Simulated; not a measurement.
Nudged elastic band run: BrH₃HfO₃

Input:

```yaml
crystal:
  periodic: [false, false, false]
  atoms:
    - { symbol: Hf, position_ang: [0.257536, -0.145794, -0.069625] }
    - { symbol: Br, position_ang: [2.416083, -1.364355, -0.719497] }
    - { symbol: O, position_ang: [-1.049576, -0.410086, -1.469902] }
    - { symbol: H, position_ang: [-1.771518, -0.471221, -2.108891] }
    - { symbol: O, position_ang: [0.647567, 1.739017, 0.125418] }
    - { symbol: O, position_ang: [-0.38703, -0.884344, 1.599054] }
    - { symbol: H, position_ang: [0.706499, 2.698025, 0.22608] }
    - { symbol: H, position_ang: [-0.819561, -1.161242, 2.417265] }
basis:
  gaussian: { orbitals: def2-SVP }
hamiltonian:
  xc: blyp
  dispersion: d4
neb:
  order_check: false
  images: 7
  f_tol: 0.05
  max_iterations: 60
  final_atoms:
    - { symbol: Hf, position_ang: [-0.25819199, 0.14740332, 0.07857818] }
    - { symbol: Br, position_ang: [-2.42252927, 1.35639843, 0.73282144] }
    - { symbol: O, position_ang: [-0.52002721, -0.71130943, -1.6349475] }
    - { symbol: H, position_ang: [-0.53227278, -1.18571791, -2.47637239] }
    - { symbol: O, position_ang: [1.17118877, 1.4460259, -0.0376401] }
    - { symbol: O, position_ang: [0.14887008, -1.17406627, 1.43152306] }
    - { symbol: H, position_ang: [1.96439874, 1.9903792, -0.12585497] }
    - { symbol: H, position_ang: [0.44856367, -1.86911324, 2.03179427] }
  initial_path:
    images:
      - { positions_ang: [[0.257536, -0.145794, -0.069625], [2.416083, -1.364355, -0.719497], [-1.049576, -0.410086, -1.469902], [-1.771518, -0.471221, -2.108891], [0.647567, 1.739017, 0.125418], [-0.38703, -0.884344, 1.599054], [0.706499, 2.698025, 0.22608], [-0.819561, -1.161242, 2.417265]] }
      - { positions_ang: [[0.06382851, 0.01641468, 0.08103118], [2.21537424, -1.37364315, -0.79048785], [-1.08217336, -0.31777438, -1.37207737], [-1.37986785, -0.53820917, -1.95277426], [0.61236514, 1.81776315, 0.16241582], [-0.45495987, -0.87245318, 1.65758823], [0.74386745, 2.57041959, 0.01551986], [-0.71843424, -1.30251754, 2.19868639]] }
      - { positions_ang: [[-0.12987898, 0.17862336, 0.23168736], [2.01466547, -1.38293129, -0.8614787], [-1.11477073, -0.22546277, -1.27425275], [-0.98821771, -0.60519734, -1.79665751], [0.57716327, 1.89650929, 0.19941365], [-0.52288974, -0.86056236, 1.71612246], [0.78123591, 2.44281419, -0.19504029], [-0.61730749, -1.44379308, 1.98010777]] }
      - { positions_ang: [[-0.32358647, 0.34083204, 0.38234355], [1.81395671, -1.39221944, -0.93246955], [-1.14736809, -0.13315115, -1.17642812], [-0.59656756, -0.67218551, -1.64054077], [0.54196141, 1.97525544, 0.23641147], [-0.59081961, -0.84867154, 1.77465669], [0.81860436, 2.31520878, -0.40560043], [-0.51618073, -1.58506862, 1.76152916]] }
      - { positions_ang: [[-0.51729396, 0.50304072, 0.53299973], [1.61324794, -1.40150759, -1.0034604], [-1.17996546, -0.04083954, -1.0786035], [-0.20491742, -0.73917368, -1.48442403], [0.50675954, 2.05400158, 0.2734093], [-0.65874949, -0.83678071, 1.83319093], [0.85597281, 2.18760337, -0.61616058], [-0.41505398, -1.72634416, 1.54295054]] }
      - { positions_ang: [[-0.45251847, 0.41413137, 0.41939434], [0.60430364, -0.71203109, -0.56938994], [-1.0149809, -0.20845701, -1.2176895], [-0.28675626, -0.85080974, -1.73241112], [0.67286685, 1.90200766, 0.19564695], [-0.45684459, -0.9211021, 1.73277396], [1.13307929, 2.13829733, -0.49358417], [-0.19914957, -1.76203643, 1.66516148]] }
      - { positions_ang: [[-0.38774298, 0.32522202, 0.30578895], [-0.40464067, -0.02255458, -0.13531948], [-0.84999633, -0.37607448, -1.3567755], [-0.3685951, -0.96244579, -1.98039821], [0.83897416, 1.75001374, 0.1178846], [-0.2549397, -1.00542349, 1.63235699], [1.41018578, 2.08899129, -0.37100777], [0.01675485, -1.7977287, 1.78737241]] }
      - { positions_ang: [[-0.32296748, 0.23631267, 0.19218357], [-1.41358497, 0.66692192, 0.29875098], [-0.68501177, -0.54369195, -1.4958615], [-0.45043394, -1.07408185, -2.2283853], [1.00508146, 1.59801982, 0.04012225], [-0.05303481, -1.08974488, 1.53194003], [1.68729226, 2.03968524, -0.24843137], [0.23265926, -1.83342097, 1.90958334]] }
      - { positions_ang: [[-0.25819199, 0.14740332, 0.07857818], [-2.42252927, 1.35639843, 0.73282144], [-0.52002721, -0.71130943, -1.6349475], [-0.53227278, -1.18571791, -2.47637239], [1.17118877, 1.4460259, -0.0376401], [0.14887008, -1.17406627, 1.43152306], [1.96439874, 1.9903792, -0.12585497], [0.44856367, -1.86911324, 2.03179427]] }
```

Launched with:

```bash
$ dft run input.yaml --threads 2 --pin off --max-ram 3072MiB --backend cpu --events-out ev --progress --plain --runs-dir out
```

Output, in part (warnings, iteration lines):

```
NEB end point (image 0): max|allowed force component| = 1.579e-2 eV/Å (the criterion of neb.relax_end_points is 1.000e-2)
NEB end point (image 8): max|allowed force component| = 5.092e-3 eV/Å (the criterion of neb.relax_end_points is 1.000e-2)
NEB iter   1: max|band force component| = 1.055e4 eV/Å  barrier→ = 2367.4999 eV  barrier← = 2367.5001 eV  Δτ_max = 0.1990 Å  (546 SCF iters)
NEB iter   2: max|band force component| = 3.175e3 eV/Å  barrier→ = 843.3113 eV  barrier← = 843.3115 eV  Δτ_max = 0.2000 Å  (312 SCF iters)
NEB iter   3: max|band force component| = 2.041e3 eV/Å  barrier→ = 556.8987 eV  barrier← = 556.8989 eV  Δτ_max = 0.2000 Å  (280 SCF iters)
NEB iter   4: max|band force component| = 9.727e2 eV/Å  barrier→ = 282.3561 eV  barrier← = 282.3563 eV  Δτ_max = 0.1998 Å  (275 SCF iters)
NEB iter   5: max|band force component| = 5.101e2 eV/Å  barrier→ = 162.2429 eV  barrier← = 162.2431 eV  Δτ_max = 0.2000 Å  (263 SCF iters)
NEB iter   6: max|band force component| = 2.757e2 eV/Å  barrier→ = 96.3847 eV  barrier← = 96.3849 eV  Δτ_max = 0.2000 Å  (280 SCF iters)
NEB iter   7: max|band force component| = 1.583e2 eV/Å  barrier→ = 58.9031 eV  barrier← = 58.9033 eV  Δτ_max = 0.2000 Å  (277 SCF iters)
NEB iter   8: max|band force component| = 8.192e1 eV/Å  barrier→ = 33.3292 eV  barrier← = 33.3294 eV  Δτ_max = 0.2000 Å  (281 SCF iters)
NEB iter   9: max|band force component| = 3.792e1 eV/Å  barrier→ = 18.5528 eV  barrier← = 18.5530 eV  Δτ_max = 0.2000 Å  (280 SCF iters)
NEB iter  10: max|band force component| = 1.551e1 eV/Å  barrier→ = 12.0930 eV  barrier← = 12.0932 eV  Δτ_max = 0.2000 Å  (297 SCF iters)
NEB iter  11: max|band force component| = 8.654e0 eV/Å  barrier→ = 9.3402 eV  barrier← = 9.3403 eV  Δτ_max = 0.2000 Å  (345 SCF iters)
NEB iter  12: max|band force component| = 4.601e0 eV/Å  barrier→ = 7.5144 eV  barrier← = 7.5146 eV  Δτ_max = 0.1990 Å  (379 SCF iters)
NEB iter  13: max|band force component| = 1.941e0 eV/Å  barrier→ = 6.7908 eV  barrier← = 6.7910 eV  Δτ_max = 0.1995 Å  (414 SCF iters)
NEB iter  14: max|band force component| = 1.338e0 eV/Å  barrier→ = 6.4329 eV  barrier← = 6.4330 eV  Δτ_max = 0.2000 Å  (407 SCF iters)
NEB iter  15: max|band force component| = 2.496e0 eV/Å  barrier→ = 6.2033 eV  barrier← = 6.2034 eV  Δτ_max = 0.1019 Å  (314 SCF iters)
NEB iter  16: max|band force component| = 8.772e-1 eV/Å  barrier→ = 6.2050 eV  barrier← = 6.2052 eV  Δτ_max = 0.2000 Å  (277 SCF iters)
NEB iter  17: max|band force component| = 1.161e0 eV/Å  barrier→ = 6.1961 eV  barrier← = 6.1962 eV  Δτ_max = 0.1020 Å  (284 SCF iters)
NEB iter  18: max|band force component| = 1.070e0 eV/Å  barrier→ = 6.2039 eV  barrier← = 6.2041 eV  Δτ_max = 0.1029 Å  (276 SCF iters)
NEB iter  19: max|band force component| = 8.455e-1 eV/Å  barrier→ = 6.1969 eV  barrier← = 6.1971 eV  Δτ_max = 0.1024 Å  (270 SCF iters)
NEB iter  20: max|band force component| = 7.780e-1 eV/Å  barrier→ = 6.1783 eV  barrier← = 6.1785 eV  Δτ_max = 0.2000 Å  (276 SCF iters)
NEB iter  21: max|band force component| = 8.129e-1 eV/Å  barrier→ = 6.1887 eV  barrier← = 6.1889 eV  Δτ_max = 0.1022 Å  (275 SCF iters)
NEB iter  22: max|band force component| = 4.710e-1 eV/Å  barrier→ = 6.1930 eV  barrier← = 6.1932 eV  CI = image 5  Δτ_max = 0.1028 Å  (277 SCF iters)
NEB iter  23: max|band force component| = 4.083e-1 eV/Å  barrier→ = 6.2039 eV  barrier← = 6.2040 eV  CI = image 5  Δτ_max = 0.1018 Å  (276 SCF iters)
NEB iter  24: max|band force component| = 4.135e-1 eV/Å  barrier→ = 6.2019 eV  barrier← = 6.2021 eV  CI = image 5  Δτ_max = 0.0994 Å  (277 SCF iters)
NEB iter  25: max|band force component| = 3.142e-1 eV/Å  barrier→ = 6.1835 eV  barrier← = 6.1837 eV  CI = image 5  Δτ_max = 0.1008 Å  (261 SCF iters)
NEB iter  26: max|band force component| = 2.252e-1 eV/Å  barrier→ = 6.1631 eV  barrier← = 6.1633 eV  CI = image 5  Δτ_max = 0.1006 Å  (274 SCF iters)
NEB iter  27: max|band force component| = 1.826e-1 eV/Å  barrier→ = 6.1413 eV  barrier← = 6.1415 eV  CI = image 5  Δτ_max = 0.1014 Å  (266 SCF iters)
NEB iter  28: max|band force component| = 2.623e-1 eV/Å  barrier→ = 6.1194 eV  barrier← = 6.1196 eV  CI = image 5  Δτ_max = 0.0505 Å  (268 SCF iters)
NEB iter  29: max|band force component| = 2.340e-1 eV/Å  barrier→ = 6.1081 eV  barrier← = 6.1082 eV  CI = image 5  Δτ_max = 0.0506 Å  (255 SCF iters)
NEB iter  30: max|band force component| = 2.429e-1 eV/Å  barrier→ = 6.0964 eV  barrier← = 6.0965 eV  CI = image 5  Δτ_max = 0.1022 Å  (246 SCF iters)
NEB iter  31: max|band force component| = 2.633e-1 eV/Å  barrier→ = 6.0718 eV  barrier← = 6.0719 eV  CI = image 5  Δτ_max = 0.1026 Å  (263 SCF iters)
NEB iter  32: max|band force component| = 3.477e-1 eV/Å  barrier→ = 6.0445 eV  barrier← = 6.0447 eV  CI = image 5  Δτ_max = 0.2000 Å  (260 SCF iters)
NEB iter  33: max|band force component| = 5.647e-1 eV/Å  barrier→ = 5.9862 eV  barrier← = 5.9864 eV  CI = image 5  Δτ_max = 0.2000 Å  (290 SCF iters)
NEB iter  34: max|band force component| = 9.969e-1 eV/Å  barrier→ = 5.9219 eV  barrier← = 5.9220 eV  CI = image 5  Δτ_max = 0.1011 Å  (295 SCF iters)
NEB iter  35: max|band force component| = 6.074e-1 eV/Å  barrier→ = 5.8731 eV  barrier← = 5.8733 eV  CI = image 5  Δτ_max = 0.1008 Å  (277 SCF iters)
NEB iter  36: max|band force component| = 8.644e-1 eV/Å  barrier→ = 5.8087 eV  barrier← = 5.8089 eV  CI = image 5  Δτ_max = 0.1006 Å  (277 SCF iters)
NEB iter  37: max|band force component| = 1.520e0 eV/Å  barrier→ = 5.7282 eV  barrier← = 5.7284 eV  CI = image 5  Δτ_max = 0.1004 Å  (264 SCF iters)
NEB iter  38: max|band force component| = 1.578e0 eV/Å  barrier→ = 5.6485 eV  barrier← = 5.6487 eV  CI = image 5  Δτ_max = 0.2000 Å  (262 SCF iters)
NEB iter  39: max|band force component| = 2.005e0 eV/Å  barrier→ = 5.4614 eV  barrier← = 5.4616 eV  CI = image 5  Δτ_max = 0.1015 Å  (275 SCF iters)
NEB iter  40: max|band force component| = 1.081e0 eV/Å  barrier→ = 5.3350 eV  barrier← = 5.3352 eV  CI = image 5  Δτ_max = 0.2000 Å  (248 SCF iters)
NEB iter  41: max|band force component| = 1.604e0 eV/Å  barrier→ = 5.0484 eV  barrier← = 5.0486 eV  CI = image 5  Δτ_max = 0.2000 Å  (255 SCF iters)
NEB iter  42: max|band force component| = 2.527e0 eV/Å  barrier→ = 4.9337 eV  barrier← = 4.9339 eV  CI = image 5  Δτ_max = 0.2000 Å  (271 SCF iters)
NEB iter  43: max|band force component| = 2.367e0 eV/Å  barrier→ = 4.3389 eV  barrier← = 4.3391 eV  CI = image 5  Δτ_max = 0.2000 Å  (248 SCF iters)
NEB iter  44: max|band force component| = 2.140e0 eV/Å  barrier→ = 4.0095 eV  barrier← = 4.0097 eV  CI = image 5  Δτ_max = 0.2000 Å  (254 SCF iters)
NEB iter  45: max|band force component| = 2.429e0 eV/Å  barrier→ = 3.4025 eV  barrier← = 3.4026 eV  CI = image 5  Δτ_max = 0.2000 Å  (256 SCF iters)
NEB iter  46: max|band force component| = 2.786e0 eV/Å  barrier→ = 2.4731 eV  barrier← = 2.4733 eV  CI = image 5  Δτ_max = 0.1985 Å  (243 SCF iters)
NEB iter  47: max|band force component| = 5.685e0 eV/Å  barrier→ = 1.7983 eV  barrier← = 1.7984 eV  CI = image 6  Δτ_max = 0.1960 Å  (242 SCF iters)
NEB iter  48: max|band force component| = 5.400e0 eV/Å  barrier→ = 1.6250 eV  barrier← = 1.6252 eV  CI = image 6  Δτ_max = 0.1956 Å  (247 SCF iters)
NEB iter  49: max|band force component| = 6.756e0 eV/Å  barrier→ = 1.4396 eV  barrier← = 1.4398 eV  CI = image 6  Δτ_max = 0.1948 Å  (238 SCF iters)
NEB iter  50: max|band force component| = 6.623e0 eV/Å  barrier→ = 1.7742 eV  barrier← = 1.7744 eV  CI = image 5  Δτ_max = 0.1968 Å  (241 SCF iters)
NEB iter  51: max|band force component| = 4.523e0 eV/Å  barrier→ = 1.6477 eV  barrier← = 1.6479 eV  CI = image 6  Δτ_max = 0.2000 Å  (237 SCF iters)
NEB iter  52: max|band force component| = 3.608e0 eV/Å  barrier→ = 1.7683 eV  barrier← = 1.7684 eV  CI = image 6  Δτ_max = 0.2000 Å  (244 SCF iters)
NEB iter  53: max|band force component| = 3.530e0 eV/Å  barrier→ = 1.8814 eV  barrier← = 1.8816 eV  CI = image 6  Δτ_max = 0.2000 Å  (240 SCF iters)
NEB iter  54: max|band force component| = 2.717e0 eV/Å  barrier→ = 2.0356 eV  barrier← = 2.0358 eV  CI = image 6  Δτ_max = 0.1971 Å  (237 SCF iters)
NEB iter  55: max|band force component| = 2.041e0 eV/Å  barrier→ = 2.0652 eV  barrier← = 2.0653 eV  CI = image 6  Δτ_max = 0.2000 Å  (239 SCF iters)
NEB iter  56: max|band force component| = 1.369e0 eV/Å  barrier→ = 2.0895 eV  barrier← = 2.0896 eV  CI = image 6  Δτ_max = 0.1993 Å  (240 SCF iters)
NEB iter  57: max|band force component| = 1.098e0 eV/Å  barrier→ = 2.0663 eV  barrier← = 2.0665 eV  CI = image 6  Δτ_max = 0.2000 Å  (235 SCF iters)
NEB iter  58: max|band force component| = 5.706e-1 eV/Å  barrier→ = 2.0426 eV  barrier← = 2.0427 eV  CI = image 6  Δτ_max = 0.1164 Å  (232 SCF iters)
NEB iter  59: max|band force component| = 3.231e-1 eV/Å  barrier→ = 2.0329 eV  barrier← = 2.0331 eV  CI = image 6  Δτ_max = 0.1359 Å  (220 SCF iters)
NEB iter  60: max|band force component| = 5.730e-1 eV/Å  barrier→ = 2.0306 eV  barrier← = 2.0308 eV  CI = image 6  Δτ_max = 0.0698 Å  (234 SCF iters)
Error: NEB band did not converge after 60 iterations: max|band force component| = 5.73e-1 eV/Å (threshold 5.0e-2); raise `neb.max_iterations` in a new run, which can start from the last band evaluated (`neb.initial_path`, with `crystal.atoms` and `neb.final_atoms` set to its first and last images), …
```

The run ended unconverged. The band didn't meet its force threshold, so its energies are provisional: the largest band force was still 0.57 eV/Å, and over the last iterations the top moved between 2.03 and 2.04 eV. Neighbouring images lie up to 2.0 Å apart, so the band is torn or far too coarse.

Final band:

| image | path coordinate (Å) | energy (eV) |
| --- | --- | --- |
| 0 | 0.00 | 0.00 |
| 1 | 0.72 | 0.07 |
| 2 | 1.43 | 0.28 |
| 3 | 2.15 | 0.72 |
| 4 | 2.87 | 1.32 |
| 5 | 3.58 | 1.83 |
| 6 | 4.30 | 2.03 |
| 7 | 6.30 | 0.79 |
| 8 | 8.29 | 0.00 |

Time of the run: 9.5 min on 2 threads of Intel(R) Xeon(R) 6975P-C (Granite Rapids), on a shared host, peak memory 0.3 GiB.
